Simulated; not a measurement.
Results of a calculation; reference values are marked as such.
Task: Ionisation of Lr, [Rn] 5f14 7s2 7p1, to Lr+, [Rn] 5f14 7s2, under several functionals. Dirac Kohn-Sham, spin-unpolarised, spherical densities, point nucleus; open shells fill j = l - 1/2 first; a radial shooting solver on a logarithmic mesh with Libxc functionals. The NIST Atomic Spectra Database gives 4.96 eV (measured). Rank these functionals by the error of their Delta-SCF ionisation energy: BP86; SOGGA; exchange-only LDA; PBEsol; exchange-only B88; XLYP; BLYP; Wu-Cohen GGA.

Result: From best to worst: BP86 4.842 eV (-0.118); PBEsol 4.714 eV (-0.246); Wu-Cohen GGA 4.705 eV (-0.255); XLYP 4.633 eV (-0.327); SOGGA 4.626 eV (-0.334); BLYP 4.606 eV (-0.354); exchange-only B88 4.110 eV (-0.850); exchange-only LDA 4.026 eV (-0.934). Spin polarisation and multiplet splitting are left out, so open shells lie too high by an amount that depends on their filling.

Beside tabulated values, note that spin-unpolarised runs miss the spin-polarisation part of the exchange energy of open shells.

Cost: 16 timed runs behind this needed 0.21 to 0.28 s of wall time each (median 0.25 s), on one thread (processor not recorded).
